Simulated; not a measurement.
Species: C$_{2}$H$_{10}$N$_{2}$Si, charge 0, multiplicity 1. SMILES: C[Si](C)(N)N

Atoms: C1, Si2, C3, N4, N5, H6, H7, H8, H9, H10, H11, H12, H13, H14, H15. Bonds: C1-Si2, C1-H6, C1-H7, C1-H8, Si2-C3, Si2-N4, Si2-N5, C3-H9, C3-H10, C3-H11, N4-H12, N4-H13, N5-H14, N5-H15.

Optimised bond lengths (Å) and angles (degrees) at several levels: HF/def2-TZVP with the program; B3LYP-D3(BJ)/def2-TZVP with the program; PBE0/def2-TZVP with the program.

```tsv
coordinate	HF/def2-TZVP	B3LYP-D3(BJ)/def2-TZVP	PBE0/def2-TZVP
C1-Si2	1.880	1.876	1.874
C1-H6	1.087	1.094	1.094
C1-H7	1.086	1.092	1.093
Si2-C3	1.880	1.876	1.874
Si2-N4	1.714	1.723	1.721
N4-H12	0.994	1.008	1.007
N4-H13	0.993	1.007	1.006
Si2-C1-H6	111.6	111.6	111.7
Si2-C1-H7	111.1	111.2	111.1
Si2-C1-H8	110.9	110.7	110.7
H6-C1-H7	107.8	107.9	107.9
H6-C1-H8	107.4	107.4	107.4
```
